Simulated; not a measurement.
The numbers below are computed, except where a source is named.
Os+, configuration [Xe] 4f14 5d6 6s1 (the NIST ground configuration).

Code: a radial shooting solver on a logarithmic mesh with Libxc functionals. Model: Dirac Kohn-Sham, LDA (Slater exchange, Perdew-Wang correlation), spin-unpolarised, spherical densities, finite nucleus; open shells are shared between the two j in proportion to 2j + 1; Fermi nuclear charge, rms radius 5.4126 fm.

Energy parts (eV):
total: -469896.65
kinetic: 532961.49
electron-nucleus: -1176772.93
Hartree: 182911.70
exchange-correlation: -8996.91

Orbitals (lengths in bohr, moments of r in powers of bohr):
| orbital | occ. | eigenvalue (eV) | <r^2> | small-component weight |
|---|---|---|---|---|
| 1s1/2 | 2 | -73682.78 | 0.0004342 | 8.25e-02 |
| 2s1/2 | 2 | -12832.23 | 0.006593 | 1.88e-02 |
| 2p1/2 | 2 | -12293.36 | 0.004687 | 1.89e-02 |
| 2p3/2 | 4 | -10763.89 | 0.005882 | 1.69e-02 |
| 3s1/2 | 2 | -2991.815 | 0.04298 | 6.21e-03 |
| 3p1/2 | 2 | -2749.432 | 0.03930 | 6.17e-03 |
| 3p3/2 | 4 | -2415.988 | 0.04583 | 5.60e-03 |
| 3d3/2 | 4 | -2007.222 | 0.03535 | 5.50e-03 |
| 3d5/2 | 6 | -1934.925 | 0.03713 | 5.34e-03 |
| 4s1/2 | 2 | -637.0154 | 0.2110 | 2.08e-03 |
| 4p1/2 | 2 | -535.1943 | 0.2164 | 1.99e-03 |
| 4p3/2 | 4 | -456.6257 | 0.2510 | 1.77e-03 |
| 4d3/2 | 4 | -288.9046 | 0.2700 | 1.57e-03 |
| 4d5/2 | 6 | -274.3487 | 0.2827 | 1.51e-03 |
| 4f5/2 | 6 | -61.8209 | 0.3766 | 1.12e-03 |
| 4f7/2 | 8 | -59.0113 | 0.3882 | 1.10e-03 |
| 5s1/2 | 2 | -99.6757 | 1.138 | 4.91e-04 |
| 5p1/2 | 2 | -68.1331 | 1.367 | 4.11e-04 |
| 5p3/2 | 4 | -55.7718 | 1.634 | 3.49e-04 |
| 5d3/2 | 2.4 | -15.0716 | 3.500 | 1.74e-04 |
| 5d5/2 | 3.6 | -13.9721 | 3.787 | 1.61e-04 |
| 6s1/2 | 1 | -13.4611 | 8.620 | 6.63e-05 |

The highest occupied level is 6s1/2 at -13.461 eV. The density falls to 0.001 e/bohr^3 at r = 4.16 bohr. For comparison, the ionisation energy in NIST's Atomic Spectra Database is 17 eV (semi-empirical). In exact Kohn-Sham theory the highest level is minus the ionisation energy, but local and semilocal functionals leave it too shallow, through self-interaction and a potential that decays too fast; potentials with the right tail come closer. The electron density at the nucleus is 1.668e+06 e/bohr^3. Summed over all electrons, <r^2> = 52.96 bohr^2, which gives a Langevin (diamagnetic) susceptibility term of -41.9 x 10^-6 cm^3/mol.

Beside tabulated values, note that spin-unpolarised runs miss the spin-polarisation part of the exchange energy of open shells.

Cost: the run behind this took 0.16 s on one thread (processor not recorded).
